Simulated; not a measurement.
Isolated molecules relaxed with PBE0-D4/def2-TZVP; ΔE leaves out vibrations. CBS: MP2 limit from def2 TZ/QZ plus the TZ coupled-cluster correction, frozen cores. This one scheme is used for every species. Functionals use def2-TZVPP. One conformer a species, not always the lowest.

`C[CH2][AlH][OH]` + `C#CO` → `C#CO[CH2][AlH][OH]` + CH₄  (substitution at a C–C bond)

`C[CH2][AlH][OH]`:

```xyz
11

C     0.673    1.027    0.669
C     0.850   -0.315   -0.039
Al   -0.775   -1.141   -0.751
O    -2.292   -0.393   -0.572
H     0.002    0.945    1.529
H     1.620    1.429    1.042
H     0.246    1.783    0.004
H     1.323   -1.041    0.636
H     1.564   -0.216   -0.868
H    -0.797   -2.521   -1.524
H    -2.412    0.443   -0.125
```

`C#CO`:

```xyz
5

C    -0.927   -0.219   -0.575
C     0.149   -0.048   -0.078
O     1.350    0.105    0.399
H    -1.885   -0.367   -1.011
H     1.313    0.529    1.265
```

`C#CO[CH2][AlH][OH]`:

Z-matrix (Å, degrees):
```
Al
C 1 2.409
C 1 2.039 2 88.2
O 1 1.705 2 105.1 3 -118.9
C 1 2.401 2 29.3 3 -1.6
H 1 1.580 2 100.9 3 120.5
H 2 1.065 1 116.6 3 -177.2
O 3 1.513 1 102.5 2 -2.7
H 3 1.091 1 117.1 2 111.6
H 3 1.091 1 117.3 2 -116.7
H 4 0.955 1 124.6 2 70.6
```

CH₄:

Cartesian coordinates in Å:
```
C 0.000 0.000 0.000
H -0.694 -0.262 0.798
H 1.011 0.062 0.403
H -0.282 0.963 -0.424
H -0.035 -0.763 -0.777
```

| species | BLYP-D4 energy (Eh) |
| --- | --- |
| `C[CH2][AlH][OH]` | -398.15800 |
| `C#CO` | -152.57755 |
| `C#CO[CH2][AlH][OH]` | -510.23131 |
| CH₄ | -40.50371 |

Problem. Work out ΔE.

Solution. ΔE = (-510.23131) + (-40.50371) − (-398.15800) − (-152.57755) = 0.00053 Eh = +1.4 kJ/mol. CCSD(T)/CBS gives +6.8 kJ/mol.

Largest T1 diagnostic among the species: 0.014.

In def2-TZVPP, CCSD(T) changes the Hartree–Fock value by −13.0 kJ/mol (the triples alone add −6.1 kJ/mol) and MP2 changes it by −10.8 kJ/mol. The D4 term adds −6.4 kJ/mol with B3LYP and −3.4 kJ/mol with PBE0; it sums over pairs of atoms, weighted by their polarisabilities, and B3LYP, whose exchange is more repulsive, gets the larger term. From BLYP to BHLYP (50 % exact exchange), in def2-TZVPP and without D4, ΔE moves by +3.4 kJ/mol.

B3LYP here is the variant with VWN-RPA as its local correlation; programs differ in this.

Wall-clock times of runs on species here (5 to 11 atoms): BLYP-D4/def2-TZVPP single point (4 runs), 0.25 to 2 s each; PBE0-D4/def2-TZVPP single point (4 runs), 0.25 to 2.7 s each; PBE0-D4/def2-TZVP relaxation (4 runs), 0.85 to 46 s each; CCSD(T)/def2-TZVPP single point (4 runs), 0.55 s to 2.8 min each; PBE0-D4/def2-TZVP vibrational analysis (4 runs), 1.7 s to 2.5 min each. They ran on 2 to 4 threads of Arm Neoverse V2 (where recorded). Some hosts were shared, and the program was a development build.
